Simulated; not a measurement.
Reactions of `CBC=CBr`.

Calculated with an electronic-structure code (gas phase, PBE0-D4/def2-TZVP geometries, no zero-point term in ΔE). CBS: MP2 limit from def2 TZ/QZ plus the TZ coupled-cluster correction, frozen cores. This one scheme is used for every species. Double bonds are as drawn, so ΔE can hold a change between cis and trans. def2 core potentials past Kr. For Br, I, Sb outer-core shells are correlated without core-valence functions, which leaves a few kJ/mol of doubt a bond. Scalar relativity is left out up to krypton. Each species was taken in one conformer, which may not be the lowest.

(1) Order these by ΔE at CCSD(T)/CBS, lowest first. (An estimate is asked.)
A. `CB/C=C/Br` + HI → `CBI` + `C=CBr`
B. `CB/C=C/Br` + `[SbH3]` → `C[BH][SbH2]` + `C=CBr`
C. `CB/C=C/Br` + `O=CO` → `CBOC=O` + `C=CBr`
D. `CB/C=C/Br` + `NCF` → `CBNCF` + `C=CBr`

Largest T1 diagnostic: 0.016, for `O=CO`.

## Answers

(1) D (-1.07 eV), C (-0.84 eV), A (-0.52 eV), B (+0.18 eV).

Wall times of runs on species here: PBE0-D4/def2-TZVP vibrational analysis (8 runs), 3.5 s to 1.9 min each. They ran on 2 to 4 threads of various AMD EPYC, Arm Neoverse and Intel Xeon processors (where recorded). Some shared hosts; development build.
